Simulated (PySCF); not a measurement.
C₃H₅NOSi. Atoms are numbered in the order given.

```xyz
11

N      0.0496     3.2597     0.0000
C      0.3492     2.1395     0.0000
C      0.6721     0.7230     0.0000
Si    -0.8717    -0.3906     0.0000
C     -0.1548    -2.1891     0.0000
O      1.0435    -2.3634     0.0000
H      1.2807     0.4674    -0.8830
H      1.2807     0.4674     0.8830
H     -1.7003    -0.1720     1.2176
H     -1.7003    -0.1720    -1.2176
H     -0.8517    -3.0742     0.0000
```
Charge 0, spin multiplicity 1.

Coordinates come from a B3LYP-D3(BJ)/def2-SVP optimisation. The structure was generated by enumeration, and PubChem lists no compound with its InChIKey, so it may never have been made. The values are those of a single conformer.

Calculation: B3LYP/def2-TZVP (PySCF).

ESP charges are fitted to the potential on shells at 1.4 to 2.0 van der Waals radii. Atomic charges (e):

```
atom  meta-Löwdin    IAO  Löwdin  ESP fit
----  -----------  -----  ------  -------
N1          -0.24  -0.26    0.05    -0.48
C2           0.11   0.14   -0.23     0.39
C3          -0.45  -0.57   -0.34    -0.37
Si4          0.63   0.78    0.38     0.38
C5           0.08   0.02   -0.38     0.31
O6          -0.36  -0.37    0.12    -0.39
H7           0.16   0.19    0.17     0.16
H8           0.16   0.19    0.17     0.16
H9          -0.08  -0.11   -0.02    -0.08
H10         -0.08  -0.11   -0.02    -0.08
H11          0.08   0.10    0.10     0.01
```

Computed Mayer and Wiberg (Löwdin basis) orders of the bonds:
| bond | Mayer | Wiberg |
|---|---|---|
| N1–C2 | 3.08 | 3.31 |
| C2–C3 | 1.01 | 1.37 |
| C3–Si4 | 0.92 | 1.06 |
| Si4–C5 | 0.90 | 1.08 |
| C5–O6 | 2.02 | 2.79 |
| C3–H7 | 0.92 | 0.81 |
| C3–H8 | 0.92 | 0.81 |
| Si4–H9 | 0.94 | 0.92 |
| Si4–H10 | 0.94 | 0.92 |
| C5–H11 | 0.90 | 0.90 |
